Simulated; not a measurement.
# Worked example: Si(CH3)(NH2)3 + NH3 → Si(NH2)4 + CH4

Gas-phase species: Si(CH3)(NH2)3, singlet; NH3 (ammonia) `N`, singlet; Si(NH2)4, singlet; CH4 (methane) `C`, singlet. The partners trade CH3 for NH2: Si–CH3 and H–NH2 bonds give way to Si–NH2 and H–CH3.

Shapes, held fixed at every level: PBE0-D4/def2-TZVP. Flexible molecules stand in one conformer, not always the lowest. Programs: an electronic-structure code. The zero-point and thermal change to 298 K, harmonic and unscaled (PBE0-D4/def2-TZVP), is -0.8 kJ/mol.

At CCSD(T)/CBS estimate; 1 Eh = 2625.50 kJ/mol:

| species | energy (Eh) |
| --- | --- |
| Si(CH3)(NH2)3 | -496.785457 |
| NH3 | -56.508800 |
| Si(NH2)4 | -512.856815 |
| CH4 | -40.462061 |

Question: Work out ΔH(298 K) of the reaction at this level.

Answer: 
1. Products less reactants: (-512.856815) + (-40.462061) − [(-496.785457) + (-56.508800)] = -0.024619 Eh = -64.6 kJ/mol.
2. With the thermal change: -64.6 + (-0.8) = -65.4 kJ/mol.

Other levels give -76.8 (HF/def2-TZVPP) to -60.1 kJ/mol (PBE-D4/def2-TZVPP). No measured value is set beside it here. The CBS estimate extrapolates MP2 from def2-TZVPP and def2-QZVPP and adds CCSD(T) − MP2 in the triple-zeta set, cores frozen.

Time and hardware: 28 timed runs behind this (inputs of 4 to 14 atoms) took 0.2 s to 4.4 min of wall time each (median 4.1 s), on 2 to 4 threads of various AMD EPYC, Arm Neoverse and Intel Xeon processors (where recorded). Some hosts were shared, so the times are rough. The program was a development build.
